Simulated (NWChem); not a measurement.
System: BH2SClF2; SMILES of its parts FB(F)Cl.S

```xyz
7

B      0.6128     0.6369    -0.0120
F      1.2954     0.4159    -1.1140
F      1.1727     0.3696     1.1512
Cl    -0.8655     1.5838    -0.0666
S     -0.6192    -1.9398    -0.0753
H      0.4672    -2.6018     0.3767
H     -1.1283    -1.8092     1.1679
```
Atoms are numbered in this order, from 1.

Program: NWChem. Geometry: optimised at PBE0/def2-SVP. B3LYP is NWChem's, with the RPA form of VWN correlation. Vzz is the largest principal value of the second derivative of the potential at the nucleus (NWChem prints the opposite sign); η is the asymmetry. Non-relativistic.

```tsv
level	Vzz B1 (a.u.)	η B1	Vzz Cl4 (a.u.)	η Cl4	Vzz S5 (a.u.)	η S5
CAM-B3LYP/def2-TZVP	0.301	0.02	2.382	0.34	-2.691	0.64
CAM-B3LYP/def2-SVP	0.265	0.02	2.208	0.31	-2.470	0.60
B3LYP/cc-pVTZ	?	0.06	2.169	0.35	?	0.63
B3LYP/def2-SVP	0.253	0.02	2.174	0.33	-2.455	0.59
```

Task: Fill in the missing entries.

Result: 
- B3LYP/cc-pVTZ, Vzz B1 (a.u.): 0.294
- B3LYP/cc-pVTZ, Vzz S5 (a.u.): -2.391
